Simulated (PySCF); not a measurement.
CH$_{5}$Cl$_{2}$FSi$_{2}$, singlet, at a GFN2-xTB geometry; BHANDHLYP/6-31G run with PySCF.

Starting point, a job that works:

The PySCF input:
```python
from pyscf import gto, scf, dft

mol = gto.Mole()
mol.atom = '''
    Si    2.29343953    0.27342001   -0.08858822
    F     3.53951860   -0.67324329    0.29941483
    C     0.73592044   -0.80151419    0.06555867
    Si   -0.88264836    0.01571487   -0.48645204
    Cl   -2.42296800   -1.25853430   -0.20294806
    Cl   -1.19842823    1.68404234    0.60595164
    H     2.33346990    1.35645035    0.87834335
    H     2.54437404    0.67177814   -1.46520846
    H     0.88437786   -1.71378912   -0.51393079
    H     0.64062276   -1.12440278    1.10482673
    H    -0.86137529    0.39671310   -1.89261324
'''
mol.basis = '6-31g'
mol.verbose = 3
mol.build()

mf = dft.RKS(mol)
mf.xc = 'bhandhlyp'
mf.kernel()
```

It converges to -1640.19331 Eh.

Edit:
```diff
 mf = dft.RKS(mol)
-mf.xc = 'bhandhlyp'
+mf.xc = '0.5*HF + B88, LYP'
 mf.kernel()
```

Predict the outcome of the edited job.

The exchange weights add up to more than one. The run ends without an error, but with the wrong result: -1697.09888 Eh against -1640.19331 Eh for the correct input (-56.91 Eh). Signs: functional in use 0.5*HF + B88, LYP in place of bhandhlyp.

Edit:
```diff
 mf = dft.RKS(mol)
-mf.xc = 'bhandhlyp'
+mf.xc = '0.5*HF + 0.5*B88 + LYP'
 mf.kernel()
```

Predict the outcome of the edited job.

The text has no comma between exchange and correlation. The run stops with an error: `KeyError: "LibXCFunctional: name 'LYP' not found."`.
